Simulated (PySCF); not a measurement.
Adding and removing an electron: HAt

PBE; H cc-pVDZ, At cc-pVDZ-PP with ECP60; scalar-relativistic core potentials (PySCF 2.14). Neutral (UKS): singlet (closed shell), Re = 1.724 Å, ωe = 2090 cm⁻¹, De = 3.10 eV, HOMO -6.28 eV, LUMO -1.92 eV.

HAt⁺ (UKS): doublet (π ↑), Re = 1.743 Å, ωe = 2025 cm⁻¹. The energies at the minima are -263.09362 hartree for HAt and -262.72615 for HAt⁺.

(1) Work out the adiabatic ionisation energy, without and with harmonic zero-point energies (1 hartree = 27.2114 eV, 1 eV = 8065.5 cm⁻¹), and the change of the bond length.

These are scalar-relativistic numbers at best; spin–orbit coupling would shift them, the dissociation energy most. Counting both spins, an empty level lies below a filled one in some of these solutions, because spin and occupation are held. States were picked by a PBE0 search and need not be the measured ground states.

Answers

(1) At PBE: 0.36747 hartree = 9.999 eV between the minima; the zero-point term (2025.0 − 2090.0)/2 cm⁻¹ = -0.004 eV makes it 9.995 eV. Re changes by +1.9 pm against the neutral. Minus the HOMO energy is 6.28 eV, -3.72 eV from the value between the minima; self-interaction puts the Kohn–Sham level too high, less so with exact exchange. The electron leaves a π orbital, which is non-bonding in a hydride.
